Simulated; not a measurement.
Values are calculated unless marked as measured or tabulated.
Species: Bk+. Configuration: [Xe] 4f14 5d10 5f9 6p6 7s1 6f2 (not the ground configuration). Code: a radial shooting solver on a logarithmic mesh with Libxc functionals. Model: scalar-relativistic Kohn-Sham, LDA (Slater exchange, VWN5 correlation), spin-unpolarised, spherical densities, finite nucleus; Fermi nuclear charge, rms radius 5.82 fm (estimated from 0.836 A^(1/3) + 0.57 fm).

Normalised radial functions P(r) = r R(r), r in bohr:

r	6s	7s	6f
0.003279	0.1397	0.0573	0.0000
0.005428	0.1424	0.0584	0.0000
0.008984	0.0980	0.0402	0.0000
0.01487	-0.0187	-0.0077	0.0001
0.02462	-0.1730	-0.0710	0.0006
0.04075	-0.1864	-0.0764	0.0030
0.06746	0.1128	0.0465	0.0122
0.1126	0.2720	0.1111	0.0374
0.1863	-0.2865	-0.1184	0.0680
0.3084	-0.1184	-0.0431	0.0432
0.5105	0.5917	0.2335	-0.0650
0.8451	-0.5476	-0.2561	-0.1247
1.399	-0.9850	-0.1433	-0.0307
2.316	-0.2646	0.6134	0.1672
3.833	-0.0124	0.4980	0.3721
6.345	0.0000	0.0836	0.4056
10.5	0.0000	0.0018	0.1748
17.39	0.0000	0.0000	0.0159

6s (empty): eigenvalue -77.760 eV, 5 radial nodes at r = 0.0140, 0.0581, 0.150, 0.328, 0.702 bohr, <r> = 1.30 bohr, 90 % of the charge inside 1.85 bohr. 7s: eigenvalue -16.733 eV, 6 radial nodes at r = 0.0139, 0.0581, 0.149, 0.325, 0.681, 1.53 bohr, <r> = 3.05 bohr, 90 % of the charge inside 4.33 bohr. 6f: eigenvalue -3.219 eV, 2 radial nodes at r = 0.388, 1.53 bohr, <r> = 6.19 bohr, 90 % of the charge inside 9.30 bohr.

Timing: the calculation behind this needed 0.21 s on one thread (processor not recorded).
